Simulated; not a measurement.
Species: Ga4+. Configuration: [Ar] 3d9. Calculated with a radial shooting solver on a logarithmic mesh with Libxc functionals: Dirac Kohn-Sham, revPBE, spin-unpolarised, spherical densities, point nucleus; open shells fill j = l - 1/2 first.

Unscreened Slater integrals over Kohn-Sham orbitals (eV). Large and small components are both included. Empty in this configuration: 4s1/2.

integral,value
"F0(3d5/2,3d5/2)",33.634
"F2(3d5/2,3d5/2)",15.807
"F4(3d5/2,3d5/2)",9.8821
"F0(3d5/2,3d3/2)",33.729
"F2(3d5/2,3d3/2)",15.848
"G2(3d5/2,3d3/2)",15.826
"G4(3d5/2,3d3/2)",9.8947
"F0(3d5/2,3p3/2)",34.876
"F2(3d5/2,3p3/2)",16.624
"G1(3d5/2,3p3/2)",20.373
"G3(3d5/2,3p3/2)",12.481
"F0(3d5/2,3p1/2)",35.132
"G3(3d5/2,3p1/2)",12.581
"F0(3d5/2,4s1/2)",16.881
"G2(3d5/2,4s1/2)",1.8322
"F0(3d3/2,3d3/2)",33.824
"F2(3d3/2,3d3/2)",15.891
"F0(3d3/2,3p3/2)",34.975
"F2(3d3/2,3p3/2)",16.663
"G1(3d3/2,3p3/2)",20.399
"G3(3d3/2,3p3/2)",12.499
"F0(3d3/2,3p1/2)",35.234
"G1(3d3/2,3p1/2)",20.622
"F0(3d3/2,4s1/2)",16.893
"G2(3d3/2,4s1/2)",1.8132
"F0(3p3/2,3p3/2)",36.496
"F2(3p3/2,3p3/2)",18.264
"F0(3p3/2,3p1/2)",36.769
"G2(3p3/2,3p1/2)",18.374
"F0(3p3/2,4s1/2)",17.085
"G1(3p3/2,4s1/2)",1.2632
"F0(3p1/2,3p1/2)",37.050
"F0(3p1/2,4s1/2)",17.113
"G1(3p1/2,4s1/2)",1.2498
"F0(4s1/2,4s1/2)",13.464

Cost: the calculation behind this took 0.13 s (wall time) on one thread (processor not recorded).
